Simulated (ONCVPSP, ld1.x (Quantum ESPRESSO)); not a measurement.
## Pseudopotentials across the periodic table

Generated with ld1.x 7.5 (TM, RRKJ, ultrasoft, PAW), atompaw 4.2 or ONCVPSP 4.0.1. The cutoff is in Ry: for ld1.x and atompaw files where the sum of valence levels is converged to 10 mRy in a Bessel basis, for ONCV files where the hardest occupied wave has 1 mHa per electron of residual kinetic energy. The error is the largest all-electron minus pseudo excitation energy over each file’s own four to seven test configurations (ionisations up to +4, promotions, holes and added fractions of an electron), all of which were solved. The labels leave out finer settings (local radius, basis sizes, second energies), which also bear on the numbers. Spin-polarised tests are not counted. The rows are a selection from randomly drawn settings: files with unsolved tests, undetermined cutoffs or missed reference levels are left out.

A true bound ghost makes a file unfit for plane-wave use even where its test errors are small: the radial tests pick states by their node count and pass the ghost by.

| element | potential | cutoff (Ry) | largest error (meV) | bound ghosts |
| --- | --- | --- | --- | --- |
| F | ONCV, PBE, scalar-relativistic, rc 0.70/1.45/1.45 (spd), local s, core correction no, reference 2s2 2p5, qcut 7.4/7.8/6, projectors 0/1/1 | 450 | +1317 | none |
| P | ultrasoft, PBE, non-relativistic, rc 1.60/1.80 (sp), local smoothed, core correction no, reference 3s2 3p3 | 15 | +58 | none |
| Ni | ONCV, PBE, scalar-relativistic, rc 1.30/0.85/0.85 (spd), local smoothed, core correction yes, reference 3s2 3p6 3d8 4s2, qcut 7.8/10/19.5, projectors 2/2/2 | 268 | -8.1 | none |
| Nb | ONCV, PBE, fully relativistic, rc 2.00/2.10/2.35 (spd), local smoothed, core correction no, reference 4s2 4p6 4d4 5s0.75, qcut 6.5/6.9/7.2, projectors 2/1/2 | 31 | +1.3 | none |
| Ag | ONCV, LDA (Perdew-Wang 92), scalar-relativistic, rc 1.35/1.45/1.25 (spd), local smoothed, core correction yes, reference 4s2 4p6 4d10 5s0.5, qcut 11.2/9.8/6.9, projectors 2/2/2 | 168 | +9.8 | none |

Fill in the row for Cm: ONCV, PBE, scalar-relativistic, rc 2.15/2.10/4.00/1.10 (spdf), local smoothed, core correction yes, reference 5f7 6s2 6p6 6d1 7s1.5, qcut 5.4/8/4/11.8, projectors 2/2/1/1.

cutoff 126 Ry, largest error -71 meV, bound ghosts: s, p, d.

Fill in the row for Ta: ONCV, LDA (Perdew-Zunger), scalar-relativistic, rc 3.00/3.05/2.75 (spd), local smoothed, core correction no, reference 5d3 6s2, qcut 1.7/2.8/4.8, projectors 2/1/2.

cutoff 23 Ry, largest error +70 meV, bound ghosts: none.

Fill in the row for Rb: ONCV, Wu-Cohen, fully relativistic, rc 2.45/2.05/2.05 (spd), local d, core correction yes, reference 4s2 4p6 5s0.5, qcut 6.3/7.5/5.1, projectors 2/2/0.

cutoff 27 Ry, largest error +3.0 meV, bound ghosts: none.

Time and hardware: 8 timed runs behind this took 1.2 to 5.1 s of wall time each (median 3.6 s), on one thread (processor not recorded).
